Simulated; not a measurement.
Program: an electronic-structure code.

Input file:

```yaml
accuracy: low
crystal:
  lattice:
    - [6.979532, 0.0, 0.0]
    - [0.0, 6.979532, 0.0]
    - [0.0, 0.0, 6.979532]
  atoms:
    - { symbol: F, position: [0.77376352, 0.36948384, 0.40961072] }
    - { symbol: H, position: [0.64370799, 0.35568369, 0.50543932] }
    - { symbol: F, position: [0.66230369, 0.92994112, 0.31280865] }
    - { symbol: H, position: [0.75266669, 0.82999114, 0.32644765] }
    - { symbol: F, position: [-0.09572772, 0.68994499, 0.42431039] }
    - { symbol: H, position: [-0.16546451, 0.56778493, 0.39469043] }
    - { symbol: F, position: [0.07229958, 0.2543614, -0.04851868] }
    - { symbol: H, position: [0.03522576, 0.145927, -0.12484281] }
    - { symbol: F, position: [0.99130653, 0.11359097, 0.45234611] }
    - { symbol: H, position: [0.88632786, 0.21392256, 0.42585793] }
    - { symbol: F, position: [0.82582959, 0.51358229, 0.0480589] }
    - { symbol: H, position: [0.91406348, 0.41234144, 0.04063133] }
    - { symbol: F, position: [0.6422184, 0.80912853, 0.77746484] }
    - { symbol: H, position: [0.77996382, 0.86267461, 0.7762218] }
    - { symbol: F, position: [0.95761628, 0.96041552, 0.74153431] }
    - { symbol: H, position: [0.98290277, 1.02939355, 0.60998856] }
    - { symbol: F, position: [0.53798875, 0.32369358, 0.64033763] }
    - { symbol: H, position: [0.4598811, 0.18740406, 0.66711855] }
    - { symbol: F, position: [0.40800219, 1.0311882, 0.73111372] }
    - { symbol: H, position: [0.51951935, 0.93740736, 0.74709037] }
basis:
  ecutwfc: 420.0
kpoints:
  mp_grid: { grid: [1, 1, 1] }
hamiltonian:
  xc: lda
scf:
  occupations: { method: fermi_dirac, width: 0.05 }
  lower_state_search: "off"
  max_iter: 61
md:
  timestep: 0.75
  n_steps: 25
  ensemble: nve
  temperature: 100000.0
  initial_velocities: maxwell_boltzmann
  seed: 975977
  masses: [{ species: H, mass: 2.014 }]
```

Run as:

```bash
$ dft run input.yaml --threads 1 --pin off --max-ram 3072MiB --backend cpu --events-out ev --progress --plain --runs-dir out
```

**Question.** Is this a sound run?

**Answer.** The starting temperature is far beyond what bonds survive. The program accepted the input, but its numbers aren't properties of this system. The run went to its last step.

```
md step     0: t =     0.00 fs  T = 100000.0 K  F+E_penalty+E_count = -8096.20182382 eV  E_kin = 245.593998 eV  conserved = -7850.60782585 eV  (8 SCF iters)
md step     1: t =     0.75 fs  T = 98670.0 K  F+E_penalty+E_count = -8092.67581050 eV  E_kin = 242.327638 eV  conserved = -7850.34817284 eV  (9 SCF iters)
md step     2: t =     1.50 fs  T = 95375.0 K  F+E_penalty+E_count = -8084.06614898 eV  E_kin = 234.235310 eV  conserved = -7849.83083867 eV  (10 SCF iters)
md step     3: t =     2.25 fs  T = 92801.8 K  F+E_penalty+E_count = -8078.06937718 eV  E_kin = 227.915540 eV  conserved = -7850.15383684 eV  (11 SCF iters)
md step     4: t =     3.00 fs  T = 91197.8 K  F+E_penalty+E_count = -8073.75569672 eV  E_kin = 223.976435 eV  conserved = -7849.77926143 eV  (11 SCF iters)
md step     5: t =     3.75 fs  T = 90261.1 K  F+E_penalty+E_count = -8071.76604535 eV  E_kin = 221.675937 eV  conserved = -7850.09010872 eV  (12 SCF iters)
md step     6: t =     4.50 fs  T = 89359.3 K  F+E_penalty+E_count = -8069.59480648 eV  E_kin = 219.460976 eV  conserved = -7850.13383090 eV  (15 SCF iters)
md step     7: t =     5.25 fs  T = 88262.1 K  F+E_penalty+E_count = -8066.78128054 eV  E_kin = 216.766363 eV  conserved = -7850.01491781 eV  (19 SCF iters)
md step     8: t =     6.00 fs  T = 87114.8 K  F+E_penalty+E_count = -8063.93900038 eV  E_kin = 213.948681 eV  conserved = -7849.99031913 eV  (31 SCF iters)
md step     9: t =     6.75 fs  T = 85949.1 K  F+E_penalty+E_count = -8061.00355414 eV  E_kin = 211.085851 eV  conserved = -7849.91770301 eV  (28 SCF iters)
md step    10: t =     7.50 fs  T = 84836.0 K  F+E_penalty+E_count = -8058.40654817 eV  E_kin = 208.352117 eV  conserved = -7850.05443091 eV  (30 SCF iters)
md step    11: t =     8.25 fs  T = 82546.5 K  F+E_penalty+E_count = -8053.73303073 eV  E_kin = 202.729298 eV  conserved = -7851.00373243 eV  (19 SCF iters)
md step    12: t =     9.00 fs  T = 78140.0 K  F+E_penalty+E_count = -8039.53649962 eV  E_kin = 191.907088 eV  conserved = -7847.62941128 eV  (24 SCF iters)
md step    13: t =     9.75 fs  T = 79429.4 K  F+E_penalty+E_count = -8045.07049140 eV  E_kin = 195.073897 eV  conserved = -7849.99659459 eV  (24 SCF iters)
md step    14: t =    10.50 fs  T = 80140.1 K  F+E_penalty+E_count = -8046.33776819 eV  E_kin = 196.819228 eV  conserved = -7849.51854060 eV  (23 SCF iters)
md step    15: t =    11.25 fs  T = 81130.0 K  F+E_penalty+E_count = -8048.74779229 eV  E_kin = 199.250420 eV  conserved = -7849.49737252 eV  (22 SCF iters)
md step    16: t =    12.00 fs  T = 81998.0 K  F+E_penalty+E_count = -8051.06862525 eV  E_kin = 201.382184 eV  conserved = -7849.68644145 eV  (17 SCF iters)
md step    17: t =    12.75 fs  T = 82391.5 K  F+E_penalty+E_count = -8051.83084804 eV  E_kin = 202.348688 eV  conserved = -7849.48216028 eV  (17 SCF iters)
md step    18: t =    13.50 fs  T = 82763.8 K  F+E_penalty+E_count = -8052.72175935 eV  E_kin = 203.262932 eV  conserved = -7849.45882764 eV  (19 SCF iters)
md step    19: t =    14.25 fs  T = 83355.7 K  F+E_penalty+E_count = -8054.19953587 eV  E_kin = 204.716700 eV  conserved = -7849.48283575 eV  (19 SCF iters)
md step    20: t =    15.00 fs  T = 84012.9 K  F+E_penalty+E_count = -8055.89241443 eV  E_kin = 206.330525 eV  conserved = -7849.56188985 eV  (23 SCF iters)
md step    21: t =    15.75 fs  T = 84493.1 K  F+E_penalty+E_count = -8057.04578177 eV  E_kin = 207.509871 eV  conserved = -7849.53591108 eV  (20 SCF iters)
md step    22: t =    16.50 fs  T = 84767.1 K  F+E_penalty+E_count = -8057.74754909 eV  E_kin = 208.182981 eV  conserved = -7849.56456813 eV  (21 SCF iters)
md step    23: t =    17.25 fs  T = 84759.9 K  F+E_penalty+E_count = -8057.75160499 eV  E_kin = 208.165326 eV  conserved = -7849.58627947 eV  (29 SCF iters)
md step    24: t =    18.00 fs  T = 84521.3 K  F+E_penalty+E_count = -8057.02105629 eV  E_kin = 207.579168 eV  conserved = -7849.44188827 eV  (25 SCF iters)
md step    25: t =    18.75 fs  T = 84522.4 K  F+E_penalty+E_count = -8056.96099683 eV  E_kin = 207.581842 eV  conserved = -7849.37915502 eV  (24 SCF iters)
```

Time and hardware: the LDA dynamics run behind this (20 atoms in its input) took 71 s of wall time on one thread of Arm Neoverse V1, with a peak memory of 0.34 GiB. The host was shared, so the time is rough. The program was a development build.
